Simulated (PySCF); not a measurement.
# `InChI=1S/C9H9N/c1-7-2-3-9-8(6-7)4-5-10-9/h2-6,10H,1H3`

Molfile (atoms numbered from 1):
```
C9H9N
     RDKit          3D

 19 20  0  0  0  0  0  0  0  0999 V2000
    2.9859   -0.3613    0.3243 C   0  0  0  0  0  0  0  0  0  0  0  0
    1.5301   -0.0928    0.0658 C   0  0  0  0  0  0  0  0  0  0  0  0
    1.1564    0.9272   -0.8409 C   0  0  0  0  0  0  0  0  0  0  0  0
   -0.1689    1.2404   -1.0985 C   0  0  0  0  0  0  0  0  0  0  0  0
   -1.1501    0.5062   -0.4262 C   0  0  0  0  0  0  0  0  0  0  0  0
   -2.5194    0.5822   -0.4766 N   0  0  0  0  0  0  0  0  0  0  0  0
   -3.0586   -0.3579    0.3666 C   0  0  0  0  0  0  0  0  0  0  0  0
   -2.0518   -1.0602    0.9782 C   0  0  0  0  0  0  0  0  0  0  0  0
   -0.8145   -0.5266    0.4882 C   0  0  0  0  0  0  0  0  0  0  0  0
    0.5404   -0.8147    0.7229 C   0  0  0  0  0  0  0  0  0  0  0  0
    3.4115    0.3783    1.0238 H   0  0  0  0  0  0  0  0  0  0  0  0
    3.1392   -1.3569    0.7655 H   0  0  0  0  0  0  0  0  0  0  0  0
    3.5777   -0.3068   -0.6024 H   0  0  0  0  0  0  0  0  0  0  0  0
    1.9429    1.4856   -1.3566 H   0  0  0  0  0  0  0  0  0  0  0  0
   -0.4322    2.0308   -1.8058 H   0  0  0  0  0  0  0  0  0  0  0  0
   -3.0474    1.2270   -1.0455 H   0  0  0  0  0  0  0  0  0  0  0  0
   -4.1380   -0.4564    0.4690 H   0  0  0  0  0  0  0  0  0  0  0  0
   -2.1801   -1.8663    1.6974 H   0  0  0  0  0  0  0  0  0  0  0  0
    0.8166   -1.6092    1.4221 H   0  0  0  0  0  0  0  0  0  0  0  0
  1  2  1  0
  2  3  2  0
  3  4  1  0
  4  5  2  0
  5  6  1  0
  6  7  1  0
  7  8  2  0
  8  9  1  0
  9 10  2  0
 10  2  1  0
  9  5  1  0
  1 11  1  0
  1 12  1  0
  1 13  1  0
  3 14  1  0
  4 15  1  0
  6 16  1  0
  7 17  1  0
  8 18  1  0
 10 19  1  0
M  END
```

Computed with TDDFT CAM-B3LYP/aug-cc-pVDZ excited states, vertical, gas phase (PySCF). Geometry: PBE0-D3(BJ)/def2-SVP.

(1) Give the one- and two-photon strengths of the lowest singlets.

Results:

(1) δ for parallel linear polarisation; σ at the peak of a Lorentzian of half width 0.1 eV, single beam; Ω is circular over linear.
| state | E (eV) | f | photon λ (nm) | δ (au) | σ (GM) | Ω | main |
| --- | --- | --- | --- | --- | --- | --- | --- |
| S1 | 4.85 | 0.033 | 512 | 44.6 | 0.38 | 1.25 | HOMO−1→LUMO+2 0.57, HOMO→LUMO+2 0.22 |
| S2 | 4.98 | 0.114 | 498 | 5.05 | 0.05 | 1.26 | HOMO→LUMO+2 0.68, HOMO−1→LUMO+2 0.16 |
| S3 | 5.06 | 0.004 | 491 | 25.7 | 0.24 | 1.50 | HOMO→LUMO 0.91 |
| S4 | 5.40 | 0.002 | 459 | 72.3 | 0.77 | 1.50 | HOMO−1→LUMO 0.86 |
| S5 | 5.57 | 0.005 | 445 | 5.11 | 0.06 | 1.48 | HOMO→LUMO+1 0.41, HOMO→LUMO+3 0.36 |
| S6 | 5.63 | 0.000 | 440 | 193 | 2.25 | 1.50 | HOMO→LUMO+3 0.48, HOMO→LUMO+1 0.36 |

Among these, the strongest one-photon state is S2, the strongest two-photon state S6, with a dipole change of 5.3 D (relaxed, norm of the difference vector).

Run time: the PySCF run behind this (19 atoms in its input) needed 3 min (wall time) on one thread of Arm Neoverse V1. The host was shared with other jobs, which can slow a run.
